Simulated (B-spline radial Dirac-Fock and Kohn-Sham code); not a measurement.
## Compton profile of Am³⁺

System: Am³⁺, configuration [Rn] 5f4 7s2 (an excited configuration).

Input file task.json (cfg lists n, l and occupation; rrms is the nuclear radius in fm):

```json
{"items": [{
  "Z": 95,
  "q": 3,
  "cfg": [[1, 0, 2], [2, 0, 2], [2, 1, 6], [3, 0, 2], [3, 1, 6], [3, 2, 10], [4, 0, 2], [4, 1, 6], [4, 2, 10], [4, 3, 14], [5, 0, 2], [5, 1, 6], [5, 2, 10], [5, 3, 4], [6, 0, 2], [6, 1, 6], [7, 0, 2]],
  "A": 243,
  "rrms": 5.9048,
  "do": ["scatter"],
  "s": [0.0, 0.05, 0.1, 0.15, 0.2, 0.25, 0.3, 0.35, 0.4, 0.45, 0.5, 0.6, 0.7, 0.8, 0.9, 1.0, 1.1, 1.2, 1.4, 1.6, 1.8, 2.0, 2.5, 3.0, 3.5, 4.0, 5.0, 6.0],
  "pz": [0, 0.1, 0.2, 0.3, 0.4, 0.5, 0.6, 0.8, 1.0, 1.2, 1.4, 1.6, 1.8, 2.0, 2.5, 3.0, 4.0, 5.0, 7.0, 10.0, 15.0, 20.0, 30.0, 40.0, 60.0, 100.0],
  "hv_scatter": [2000, 5000, 10000, 20000, 30000, 100000, 500000, 1000000]
}]}
```

Launch: `python xray_run.py task.json out`

Level of theory: the impulse approximation on Dirac-Fock densities; a radial atomic solver. pz is in atomic units of momentum; subshell profiles are per electron, for a selection of subshells; open shells are spread over both j values by their weights.

```
 pz   J total   J 3p3/2   J 4p3/2   J 5d3/2   J 7s1/2
  0     11.31    0.0364    0.0760     0.133      1.12
0.1     11.16    0.0364    0.0760     0.133      1.05
0.2     10.76    0.0364    0.0760     0.133     0.874
0.3     10.23    0.0364    0.0760     0.133     0.645
0.4     9.684    0.0364    0.0760     0.133     0.428
0.5     9.201    0.0364    0.0760     0.133     0.263
0.6     8.807    0.0364    0.0760     0.133     0.162
0.8     8.198    0.0364    0.0759     0.133    0.0995
  1     7.631    0.0364    0.0759     0.132    0.0967
1.2     7.042    0.0364    0.0757     0.132    0.0810
1.4     6.493    0.0364    0.0755     0.130    0.0538
1.6     6.036    0.0364    0.0752     0.128    0.0305
1.8     5.674    0.0364    0.0748     0.125    0.0168
  2     5.378    0.0364    0.0742     0.120    0.0110
2.5     4.750    0.0363    0.0720     0.103   0.00917
  3     4.131    0.0362    0.0685    0.0815   0.00750
  4     3.068    0.0357    0.0582    0.0399   0.00223
  5     2.447    0.0349    0.0447    0.0157   0.00104
  7     1.819    0.0317    0.0202   0.00571  0.000714
 10     1.139    0.0237   0.00639   0.00426  0.000136
 15    0.5654    0.0100   0.00507  0.000689  8.02e-05
 20    0.3252   0.00330   0.00211  0.000401  1.73e-05
 30    0.1322   0.00158  0.000391  0.000228  1.01e-05
 40   0.06406   0.00129  0.000351  7.10e-05  3.39e-06
 60   0.02120  0.000396  0.000117  6.65e-06    < 1e-6
100  0.005120  3.13e-05  9.13e-06    < 1e-6    < 1e-6
```

J(0) = 11.31. The 7s1/2 subshell gives the largest part, 20 %.

Mean momentum ⟨p⟩ by subshell (a.u.): 1s1/2 119, 2s1/2 42.1, 2p1/2 54.4, 2p3/2 42.9, 3s1/2 20.7, 3p1/2 24.7, 3p3/2 21.2, 3d3/2 25.5, 3d5/2 24.5, 4s1/2 11.1, 4p1/2 12.5, 4p3/2 11.1, 4d3/2 12.5, 4d5/2 12.1, 4f5/2 13.3, 4f7/2 13.1, 5s1/2 5.64, 5p1/2 6.07, 5p3/2 5.41, 5d3/2 5.53, 5d5/2 5.34, 5f5/2 4.47, 5f7/2 4.39, 6s1/2 2.54, 6p1/2 2.60, 6p3/2 2.25, 7s1/2 1.05.

Values without a named source are computed, but for edge energies of neutral atoms, which are taken from tables.
